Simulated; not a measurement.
Isolated molecules relaxed with PBE0-D4/def2-TZVP; ΔE leaves out vibrations. CCSD(T)/CBS is the MP2 limit (def2-TZVPP, def2-QZVPP) plus CCSD(T) − MP2 in def2-TZVPP, frozen cores. This one scheme is used for every species. Functionals use def2-TZVPP. B3LYP here is the variant with VWN-RPA as its local correlation; programs differ in this. Each species was taken in one conformer, which may not be the lowest.

`C=C[SiH](F)Cl` + `BO` → `BO[SiH](F)C=C` + HCl  (ligand exchange at the Si–Cl bond)

| level | ΔE (kcal/mol) |
| --- | --- |
| B3LYP-D4 | 0.4 |
| PBE | 3.6 |
| r2SCAN | 1.8 |
| HF/def2-TZVPP | -1.8 |
| MP2/def2-TZVPP | 0.7 |
| SCS-MP2/def2-TZVPP | -0.2 |
| HF/def2-QZVPP | -2.2 |
| MP2/def2-QZVPP | 0.9 |

**Question.** What does CCSD(T)/CBS give? (Best estimate.)

**Answer.** The program gave: +0.3 kcal/mol. The listed levels differ from it by 0.1, 3.3, 1.5, -2.1, 0.4, -0.5, -2.5, 0.6 kcal/mol.

Largest T1 diagnostic among the species: 0.014.

From PBE to PBE0 (25 % exact exchange), in def2-TZVPP and without D4, ΔE moves by −0.9 kcal/mol. In def2-TZVPP, CCSD(T) changes the Hartree–Fock value by +1.5 kcal/mol (the triples alone add +0.5 kcal/mol) and MP2 changes it by +2.5 kcal/mol.

CCSD(T)/CBS has its own doubt, a few kJ/mol and more with outer-core shells, so smaller differences from it don't rank the levels.

Wall-clock times of runs on species here (2 to 12 atoms): PBE0-D4/def2-TZVPP single point (4 runs), 0.2 to 3.3 s each; CCSD(T)/def2-TZVPP single point (4 runs), 0.25 s to 4.6 min each. They ran on 2 to 4 threads of AMD EPYC 7B13 or Arm Neoverse V1 (where recorded). Some hosts were shared with other jobs. The program was a development build.
